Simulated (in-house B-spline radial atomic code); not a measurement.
Inner levels of hassium as electrons are removed. A shift is the extra binding of the orbital against the neutral atom ([Rn] 5f14 6d3/2(4) 6d5/2(2) 7s2). The density at the nucleus is averaged over the nuclear charge. Computed with a B-spline radial code for spherical atoms: Dirac-Hartree-Fock, jj configuration that fills j = l - 1/2 first, finite nuclei.

A number in brackets counts the electrons of a j subshell.

| ion | configuration | shift of 5f5/2 (eV) | shift of 6p1/2 (eV) | shift of 5d3/2 (eV) | radius of 5f5/2 (bohr) | radius of 6p1/2 (bohr) | radius of 5d3/2 (bohr) | Σ<r²> (bohr²) | change of density at nucleus (bohr⁻³) |
| --- | --- | --- | --- | --- | --- | --- | --- | --- | --- |
| Hs | [Rn] 5f14 6d3/2(4) 6d5/2(2) 7s2 | 0 | 0 | 0 | 0.79268 | 1.1302 | 0.62453 | 83.224 | - |
| Hs+ | [Rn] 5f14 6d3/2(4) 6d5/2(1) 7s2 | ? | ? | ? | ? | ? | ? | ? | ? |
| Hs2+ | [Rn] 5f14 6d3/2(4) 6d5/2(1) 7s1 | 19.293 | 19.488 | 19.317 | 0.79267 | 1.1279 | 0.62442 | 61.265 | -529.6 |
| Hs3+ | [Rn] 5f14 6d3/2(4) 7s1 | 31.736 | 31.953 | 31.797 | 0.79198 | 1.1246 | 0.62435 | 54.684 | -289.9 |
| Hs4+ | [Rn] 5f14 6d3/2(4) | 42.72 | 42.894 | 42.823 | 0.79152 | 1.1225 | 0.62423 | 47.203 | -1520.3 |
| Hs5+ | [Rn] 5f14 6d3/2(3) | 57.29 | 56.509 | 57.451 | 0.78802 | 1.1134 | 0.62473 | 42.865 | -1325.6 |
| Hs6+ | [Rn] 5f14 6d3/2(2) | 72.651 | 70.75 | 72.889 | 0.78423 | 1.1039 | 0.62476 | 39.051 | -1095.8 |
| Hs7+ | [Rn] 5f14 6d3/2(1) | ? | ? | ? | ? | ? | ? | ? | ? |
| Hs8+ | [Rn] 5f14 | ? | ? | ? | ? | ? | ? | ? | ? |
| Hs9+ | [Rn] 5f5/2(6) 5f7/2(7) | 130.23 | 122.39 | 131.97 | 0.76373 | 1.0671 | 0.62232 | 30.945 | 232.1 |

(1) Fill in the row of Hs+.

(2) Fill in the row of Hs7+.

(3) Fill in the row of Hs8+.

## Answers

(1) shift of 5f5/2 (eV): 9.9896; shift of 6p1/2 (eV): 10.134; shift of 5d3/2 (eV): 9.9959; radius of 5f5/2 (bohr): 0.79266; radius of 6p1/2 (bohr): 1.1288; radius of 5d3/2 (bohr): 0.6245; Σ<r²> (bohr²): 71.701; change of density at nucleus (bohr⁻³): 343.5.

(2) shift of 5f5/2 (eV): 88.723; shift of 6p1/2 (eV): 85.546; shift of 5d3/2 (eV): 89.055; radius of 5f5/2 (bohr): 0.78022; radius of 6p1/2 (bohr): 1.0942; radius of 5d3/2 (bohr): 0.62475; Σ<r²> (bohr²): 35.635; change of density at nucleus (bohr⁻³): -832.

(3) shift of 5f5/2 (eV): 105.45; shift of 6p1/2 (eV): 100.85; shift of 5d3/2 (eV): 105.89; radius of 5f5/2 (bohr): 0.77605; radius of 6p1/2 (bohr): 1.0844; radius of 5d3/2 (bohr): 0.6247; Σ<r²> (bohr²): 32.531; change of density at nucleus (bohr⁻³): -535.8.

Timing: 10 timed runs behind this took 1.3 to 2.5 s of wall time each (median 1.7 s), on one thread (processor not recorded).
